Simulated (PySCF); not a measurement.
## How methods differ on the ionisation energy of Rn⁷⁰⁺

Rn⁷⁰⁺ [Ne] 3s2 3p4 (3P) → Rn⁷¹⁺ [Ne] 3s2 3p3 (4S), as a difference of total energies. All numbers are calculated (PySCF 2.14, scalar relativity by spin-free X2C-1e, in an even-tempered Gaussian basis (17 s from 21 bohr⁻², ratio 2.5; 13 p from 28 bohr⁻², ratio 2.5; 4 d from 110 bohr⁻², ratio 2.7; 4 f from 170 bohr⁻², ratio 2.7)). Correlated levels: outer shells: 1s2 frozen; virtual orbitals above 40 to 60 times the deepest correlated orbital energy dropped. The calculations carry no spin-orbit coupling.

```
                method  ionisation energy (eV)
                   UHF                  8771.9
                   LDA                  8774.2
                   PBE                  8776.3
                  PBE0                  8775.8
                r2SCAN                  8775.6
                  PW91                  8777.6
                M06-2X                  8777.1
    MP2 (outer shells)                  8773.2
SCS-MP2 (outer shells)                  8773.3
```

Spin-orbit coupling is strong in these open shells (close to jj coupling). The scalar numbers leave it out and a first-order estimate fails, so it can dominate the gap to the real levels.

The ground level that NIST lists for one species does not belong to the high-spin term computed here, so part of any gap is the choice of state.

Breit and QED terms and the two-electron picture change are absent.

For comparison: 8570 ± 60 eV (theoretical estimate listed by NIST; NIST Atomic Spectra Database, ionization energies).
